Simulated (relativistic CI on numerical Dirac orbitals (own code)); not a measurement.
## Forbidden lines of Md XXXII

These numbers are calculated, not measured: Dirac-Coulomb-Breit CI, KLI orbitals optimised for each configuration, model QED, unscaled Slater integrals (own radial code, finite nucleus).

CI space (outside the closed core [Kr] 4d10 4f14): 5s2 5p6 5d2, 5s2 5p6 5d 5f, 5s2 5p5 5d3, 5s2 5p6 5d 5g, 5s2 5p6 5d 6s, 5s 5p6 5d3, 5s2 5p5 5d2 5f, 5s2 5p6 5d 6p, 5s2 5p6 5f 6s, 5s2 5p5 5d2 5g, 5s 5p6 5d2 5f, 5s2 5p6 6s 6p, 5s2 5p6 5d 6d, 5s2 5p6 5f 5g, 5s2 5p5 5d2 6s, 5s 5p6 5d2 5g, 5s2 5p6 5d 6f, 5s2 5p6 5g 6p, 5s2 5p6 5d 7s, 5s2 5p5 5d2 6p, 5s2 5p6 5f2, 5s2 5p5 5f3, 5s2 5p6 5g2, 5s2 5p5 5f 5g2, 5s2 5p6 6s2, 5s2 5p5 5f 6s2, 5p6 5d4, 5p5 5d5, 5p5 5d4 5f, 5s2 5p6 5f 6p, 5s2 5p5 5f2 6p, 5s2 5p6 5g 6s, 5s2 5p5 5f 5g 6s, 5s2 5p6 6p2, 5s2 5p5 5f 6p2. Double excitations out of closed p, d and f shells are left out; levels of such configurations are missing from the list, as are those of other unlisted configurations, and high levels can miss mixing partners. These lack a partner that the ground configuration has and come out too high: 5s2 5p5 5d2 5g, 5s 5p6 5d2 5f, 5s2 5p5 5d2 6s, 5s 5p6 5d2 5g, 5s2 5p5 5d2 6p.

```csv
λ vac (nm),Lower,Upper,Type,A (s⁻¹),log gf
5.5754,5s2 5p6 5d2 3F_3 [3],5s2 5p6 5d 6s 1D_2 [105],E2,2.80e+07,-4.19
5.6056,5s2 5p6 5d2 3F_3 [3],5s2 5p6 5d 6s 3D_3 [104],E2,3.30e+07,-3.96
5.6191,5s2 5p6 5d2 3F_2 [1],5s2 5p6 5d 6s 3D_2 [98],E2,7.02e+07,-3.78
5.6360,5s2 5p6 5d2 3F_2 [1],5s2 5p6 5d 6s 3D_1 [95],E2,6.20e+07,-4.05
5.6453,5s2 5p6 5d2 3P_2 [4],5s2 5p6 5d 6s 1D_2 [105],E2,1.36e+07,-4.49
5.6724,5s2 5p6 5d2 1G_4 [6],5s2 5p6 5d 6s 1D_2 [105],E2,5.32e+07,-3.89
5.6762,5s2 5p6 5d2 3P_2 [4],5s2 5p6 5d 6s 3D_3 [104],E2,2.75e+07,-4.03
5.6890,5s2 5p5 5d3 3F°_3 [13],5s2 5p5 5d2 6s 3G°_4 [331],E2,5.27e+07,-3.64
5.7011,5s2 5p6 5d2 3P_1 [5],5s2 5p6 5d 6s 3D_3 [104],E2,1.96e+07,-4.18
5.7037,5s2 5p6 5d2 1G_4 [6],5s2 5p6 5d 6s 3D_3 [104],E2,3.29e+07,-3.95
5.7803,5s2 5p6 5d2 3P_0 [2],5s2 5p6 5d 6s 3D_2 [98],E2,1.84e+07,-4.34
6.1809,5s2 5p6 5d2 3F_3 [3],5s2 5p6 5d 6s 3D_2 [98],E2,3.66e+07,-3.98
6.1976,5s2 5p6 5d2 3F_4 [7],5s2 5p6 5d 6s 1D_2 [105],E2,5.81e+07,-3.78
6.2013,5s2 5p6 5d2 3F_3 [3],5s2 5p6 5d 6s 3D_1 [95],E2,3.76e+07,-4.19
6.2213,5s2 5p5 5d3 3H°_6 [23],5s2 5p5 5d2 6s 3G°_4 [331],E2,5.27e+07,-3.56
6.2350,5s2 5p6 5d2 3F_4 [7],5s2 5p6 5d 6s 3D_3 [104],E2,5.98e+07,-3.61
6.2644,5s2 5p6 5d2 1D_2 [8],5s2 5p6 5d 6s 1D_2 [105],E2,5.81e+07,-3.77
6.2668,5s2 5p6 5d2 3P_2 [4],5s2 5p6 5d 6s 3D_2 [98],E2,1.31e+07,-4.41
6.2878,5s2 5p6 5d2 3P_2 [4],5s2 5p6 5d 6s 3D_1 [95],E2,3.86e+07,-4.16
6.3003,5s2 5p6 5d2 1G_4 [6],5s2 5p6 5d 6s 3D_2 [98],E2,6.23e+07,-3.73
6.3026,5s2 5p6 5d2 1D_2 [8],5s2 5p6 5d 6s 3D_3 [104],E2,1.10e+07,-4.34
6.3183,5s2 5p6 5d2 3P_1 [5],5s2 5p6 5d 6s 3D_1 [95],E2,3.23e+07,-4.24
6.4929,5s2 5p6 5d2 1S_0 [9],5s2 5p6 5d 6s 1D_2 [105],E2,1.22e+07,-4.41
7.4222,5s2 5p6 5d2 3F_4 [7],5s2 5p6 5d 5f 3H°_6 [87],M2,1.57e+04,-6.77
9.8842,5s2 5p5 5d3 3I°_7 [44],5s2 5p5 5d3 3I°_6 [131],E2,8.57e+05,-4.79
9.8842,5s2 5p5 5d3 3I°_7 [44],5s2 5p5 5d3 3I°_6 [131],M1,9.27e+06,-3.75
10.207,5s2 5p5 5d3 3H°_6 [51],5s2 5p5 5d3 3I°_6 [131],E2,1.14e+06,-4.63
10.207,5s2 5p5 5d3 3H°_6 [51],5s2 5p5 5d3 3I°_6 [131],M1,4.71e+06,-4.02
10.433,5s2 5p5 5d3 3D°_1 [52],5s2 5p5 5d3 3P°_0 [127],M1,5.87e+06,-5.02
10.773,5s2 5p5 5d3 3G°_5 [59],5s2 5p5 5d3 3I°_6 [131],E2,5.78e+05,-4.88
10.773,5s2 5p5 5d3 3G°_5 [59],5s2 5p5 5d3 3I°_6 [131],M1,1.02e+06,-4.64
44.727,5s2 5p6 5d2 3P_1 [5],5s2 5p6 5d2 1S_0 [9],M1,1.77e+05,-5.28
50.691,5s2 5p6 5d2 3F_3 [3],5s2 5p6 5d2 1D_2 [8],M1,1.61e+04,-5.51
54.365,5s2 5p6 5d2 3F_2 [1],5s2 5p6 5d2 3P_2 [4],M1,3.83e+04,-5.07
55.536,5s2 5p6 5d2 3F_3 [3],5s2 5p6 5d2 3F_4 [7],M1,8.28e+04,-4.46
55.775,5s2 5p5 5d3 5G°_5 [37],5s2 5p5 5d3 3H°_6 [69],M1,5.51e+04,-4.48
57.116,5s2 5p6 5d2 3P_2 [4],5s2 5p6 5d2 1D_2 [8],M1,6.69e+04,-4.79
58.706,5s2 5p5 5d3 3H°_6 [23],5s2 5p5 5d3 3I°_7 [44],M1,2.71e+04,-4.68
59.736,5s2 5p6 5d2 3P_1 [5],5s2 5p6 5d2 1D_2 [8],M1,2.94e+04,-5.10
59.806,5s2 5p5 5d3 5G°_6 [39],5s2 5p5 5d3 3H°_6 [69],M1,5.98e+04,-4.38
61.824,5s2 5p6 5d2 3F_2 [1],5s2 5p6 5d2 3F_3 [3],M1,7.90e+04,-4.50
63.371,5s2 5p5 5d3 3G°_5 [19],5s2 5p5 5d3 5G°_6 [39],M1,1.50e+04,-4.93
65.891,5s2 5p5 5d3 3H°_6 [23],5s2 5p5 5d3 5G°_6 [39],M1,4.56e+04,-4.41
66.940,5s2 5p6 5d2 1G_4 [6],5s2 5p6 5d2 3F_4 [7],M1,2.32e+04,-4.85
70.421,5s2 5p6 5d2 3P_0 [2],5s2 5p6 5d2 3P_1 [5],M1,3.60e+04,-5.09
```

Terms are leading LS components. Brackets give the number of a level in order of energy, since labels repeat. The list gives strong lines, with weight on those to low levels, among the lowest 400 of 6593 levels, so that lines to higher ones, which can be the strongest, are missing. Levels whose partners in the same complex of configurations lie outside the list can be far off, and so can their lines. Rates are taken at the computed energies, electric ones in the length gauge.

At this charge energies of transitions that change n are usually good to better than 1 %, and those within a shell (Δn = 0) to a few per cent. Terms inside the open d or f shell come out 10 to 20 % too wide with unscaled integrals.

LS names give the leading component of a level, which can be under half, so a name can repeat, a term be missing and a line seem to break the LS rules.

Cost: the calculation behind this took 8.2 s on one thread of Intel Xeon 6975P-C (Granite Rapids). The host was shared, so the time is rough.
